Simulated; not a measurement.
Results at the PBE0-D4/def2-TZVP geometry: HOMO energy (B3LYP/def2-TZVPP) -6.49 eV; HOMO–LUMO gap (PBE0/def2-TZVPP) 5.30 eV; LUMO energy (B3LYP/def2-TZVPP) -1.66 eV.

Each molecule was computed in one conformer, which needn't be the lowest.

Q: Which molecule gave them?
A. `BCN[SiH2]C`
B. `N[SiH2][NH][InH2]`
C. `CB(C)[SiH2]N`
D. `[F][Al]1[CH]=[N]1`

A: A. The others give `N[SiH2][NH][InH2]`: -6.30, 5.80, -0.96; `[F][Al]1[CH]=[N]1`: -5.72, 4.01, -2.19; `CB(C)[SiH2]N`: -6.34, 5.40, -1.31.

B3LYP here is the variant with VWN-RPA as its local correlation; programs differ in this.

Wall-clock times of runs on species here: PBE0-D4/def2-TZVP vibrational analysis (3 runs), 44 s to 4.5 min each. They ran on 2 to 4 threads of Arm Neoverse V1 or Arm Neoverse V2 (where recorded). Some shared hosts; development build.
